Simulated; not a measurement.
FGa (SMILES [F][Ga]), singlet, geometry from GFN2-xTB (such geometries of metal compounds can be far from the true shape); the program with SVWN5/6-31G*.

A correct input:

The input:
Input:
```yaml
crystal:
  periodic: [false, false, false]
  atoms:
    - {symbol: Ga, position_ang: [-0.00000000, -0.00000000, -0.40479707]}
    - {symbol: F, position_ang: [0.00000000, 0.00000000, 1.39430103]}
basis:
  gaussian:
    orbitals: 6-31G*
hamiltonian:
  xc: {name: SVWN5}
```

It converges to -2020.82825 Eh.

Edit:
Input:
```diff
 hamiltonian:
-  xc: {name: SVWN5}
+  xc: {name: SVW5N}
```

Q: What does the program do after this edit?

A: The functional is misspelt as SVW5N. The program stops before any SCF cycle: `Error: YAML parse error: error: line 10 column 7: hamiltonian.xc: no functional is named "SVW5N"; the names, which are not case-sensitive, are SVWN5, SPW92, PBE, PBE0, PBEsol, revPBE, revPBE0, RPBE, rPW86-PBE, HSE06, wPBEh, LC-wPBE, HISS, HF, BLYP, B3LYP, B3LY`.

Edit:
```diff
   xc: {name: SVWN5}
+magnetization: {spin_polarized: true, initial_magnetization: 2}
```

Q: Predict the outcome of the edited job.

A: 2 unpaired electrons were typed, another state of the same parity. The run ends without an error, but with the wrong result: -2020.67191 Eh against -2020.82825 Eh for the correct input (98.1 kcal/mol). Signs: <S^2> 2.00 in place of 0.00.

Edit:
```diff
   xc: {name: SVWN5}
+total_charge: 0.5
```

Q: What happens when this is run?

A: The charge isn't a whole number. The program stops before any SCF cycle: `Error: invalid value for 'total_charge': a molecule in open space takes a whole number`.

Edit:
```diff
   xc: {name: SVWN5}
+magnetization: {spin_polarized: true, initial_magnetization: 1}
```

Q: What happens when this is run?

A: initial_magnetization was given the multiplicity, not the unpaired electrons. The program stops before any SCF cycle: `Error: a molecule whose nuclei and cores have a total charge of 40 cannot have a net charge of 0 together with 1 unpaired electrons`.
